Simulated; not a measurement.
Results of a calculation; reference values are marked as such.
Q: The mean radii <r> (bohr) of the occupied orbitals of an atom or ion are listed with their occupations. Code: a radial shooting solver on a logarithmic mesh with Libxc functionals. Model: non-relativistic Kohn-Sham, SCAN, spin-unpolarised, spherical densities, point nucleus; meta-GGA in the generalised Kohn-Sham scheme.

orbital  occ.      <r>
1s          2  0.01700
2s          2  0.07119
2p          6  0.06008
3s          2   0.1777
3p          6   0.1688
3d         10   0.1466
4s          2   0.3814
4p          6   0.3820
4d         10   0.3806
4f         14   0.3720
5s          2   0.8025
5p          6   0.8415
5d         10   0.9517
6s          2    1.792
6p          6    2.004
7s          2    4.382

Name the element and its charge.

A: Z = 89, actinium, charge +1: Ac+ in [Rn] 7s2. The 1s radius gives Z: for a bare nucleus <r> = 1.5/Z, 0.01685 bohr for Z = 89, and screening makes it slightly larger (0.01700 here). The occupations add up to 88, and the charge is Z minus that.

The run behind this took 0.23 s of wall time on one thread (processor not recorded).
